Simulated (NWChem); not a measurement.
System: CH6BF2N; SMILES of its parts CB(F)F.N

Input file for NWChem:

```
start job
memory heap 200 mb stack 900 mb global 1100 mb
geometry units angstroms noautoz
  B      0.166966    -0.107820     0.000000
  F      0.869559     0.214642     1.149071
  F      0.869559     0.214642    -1.149071
  C     -0.529882    -1.545689     0.000000
  H      0.252887    -2.321416     0.000000
  H     -1.152348    -1.725021    -0.892796
  H     -1.152348    -1.725021     0.892796
  N     -1.045587     1.068758     0.000000
  H     -1.633932     0.995157    -0.829962
  H     -0.597270     1.986923     0.000000
  H     -1.633932     0.995157     0.829962
end
basis spherical
  B library def2-svp
  F library def2-svp
  C library def2-svp
  H library def2-svp
  N library def2-svp
end
dft
  xc xpbe96 cpbe96
  iterations 200
end
task dft gradient
```

NWChem printed, in part:

```
             Northwest Computational Chemistry Package (NWChem) 7.3.0
             --------------------------------------------------------

 CS  symmetry detected

                             Geometry "geometry" -> ""
                             -------------------------

 Output coordinates in angstroms (scale by  1.889725989 to convert to a.u.)

  No.       Tag          Charge          X              Y              Z
 ---- ---------------- ---------- -------------- -------------- --------------
    1 B                    5.0000     0.16358386    -0.10424980     0.00000000
    2 F                    9.0000     0.87134294     0.20670960     1.14907100
    3 F                    9.0000     0.87134294     0.20670960    -1.14907100
    4 C                    6.0000    -0.55662393    -1.53056153     0.00000000
    5 H                    1.0000     0.21338838    -2.31895276     0.00000000
    6 H                    1.0000    -1.18193213    -1.69971689    -0.89279600
    7 H                    1.0000    -1.18193213    -1.69971689     0.89279600
    8 N                    7.0000    -1.02961716     1.09194913     0.00000000
    9 H                    1.0000    -1.61908437     1.02795418    -0.82996200
   10 H                    1.0000    -0.56638399     2.00267968     0.00000000
   11 H                    1.0000    -1.61908437     1.02795418     0.82996200

 Effective nuclear repulsion energy (a.u.)     188.9116952071

      Symmetry information
      --------------------

 Group name             Cs
 Group number              2
 Group order               2
 No. of unique centers     8

  pbe96 is a nonlocal functional; adding pw91lda local functional.

                                 NWChem DFT Module
                                 -----------------

 Summary of "ao basis" -> "ao basis" (spherical)
 ------------------------------------------------------------------------------
       Tag                 Description            Shells   Functions and Types
 ---------------- ------------------------------  ------  ---------------------
 B                          def2-svp                 6       14   3s2p1d
 F                          def2-svp                 6       14   3s2p1d
 C                          def2-svp                 6       14   3s2p1d
 H                          def2-svp                 3        5   2s1p
 N                          def2-svp                 6       14   3s2p1d

      Symmetry analysis of basis
      --------------------------

        a'         62
        a"         38

            General Information
            -------------------
          SCF calculation type: DFT
          Wavefunction type:  closed shell.
          No. of atoms     :    11
          No. of electrons :    42
           Alpha electrons :    21
            Beta electrons :    21
          Charge           :     0
          Spin multiplicity:     1
          Use of symmetry is: on ; symmetry adaption is: on
          Maximum number of iterations: 200
          AO basis - number of functions:   100
                     number of shells:    48
          Convergence on energy requested:  1.00D-06
          Convergence on density requested:  1.00D-05
          Convergence on gradient requested:  5.00D-04

              XC Information
              --------------
          PerdewBurkeErnzerhof Exchange Functional  1.000
            Perdew 1991 LDA Correlation Functional  1.000 local
           PerdewBurkeErnz. Correlation Functional  1.000 non-local

             Grid Information
             ----------------
          Grid used for XC integration:  medium
          Radial quadrature: Mura-Knowles
          Angular quadrature: Lebedev.
          Tag              B.-S. Rad. Rad. Pts. Rad. Cut. Ang. Pts.
          ---              ---------- --------- --------- ---------
          B                   0.85       49           8.0       434
          F                   0.50       49          10.0       434
          C                   0.70       49          10.0       434
          H                   0.35       45          11.0       434
          N                   0.65       49          10.0       434
          Grid pruning is: on
          Number of quadrature shells:   376
          Spatial weights used:  Erf1

      Superposition of Atomic Density Guess
      -------------------------------------

 Sum of atomic energies:        -317.95368357

      Non-variational initial energy
      ------------------------------

 Total energy =    -320.096536
 1-e energy   =    -812.424961
 2-e energy   =     303.416730
 HOMO         =      -0.386723
 LUMO         =       0.077414

      Symmetry analysis of molecular orbitals - initial
      -------------------------------------------------

  Numbering of irreducible representations:

     1 a'          2 a"

  Orbital symmetries:

[...]

                         DFT ENERGY GRADIENTS

    atom               coordinates                        gradient
                 x          y          z           x          y          z
   1 B       0.309129  -0.197004   0.000000    0.002446   0.003034   0.000000
   2 F       1.646599   0.390624   2.171429   -0.004757  -0.001714  -0.007898
   3 F       1.646599   0.390624  -2.171429   -0.004757  -0.001714   0.007898
   4 C      -1.051867  -2.892342   0.000000    0.000014  -0.002352   0.000000
   5 H       0.403246  -4.382185   0.000000   -0.003469   0.003721   0.000000
   6 H      -2.233528  -3.211999  -1.687140    0.003054   0.001206   0.004029
   7 H      -2.233528  -3.211999   1.687140    0.003054   0.001206  -0.004029
   8 N      -1.945694   2.063485   0.000000   -0.001580   0.002765   0.000000
   9 H      -3.059626   1.942552  -1.568401    0.004626   0.000332   0.006020
  10 H      -1.070311   3.784516   0.000000   -0.003257  -0.006815   0.000000
  11 H      -3.059626   1.942552   1.568401    0.004626   0.000332  -0.006020
```

Level: PBE/def2-SVP. Structure relaxed at the PBE0/def2-SVP level.
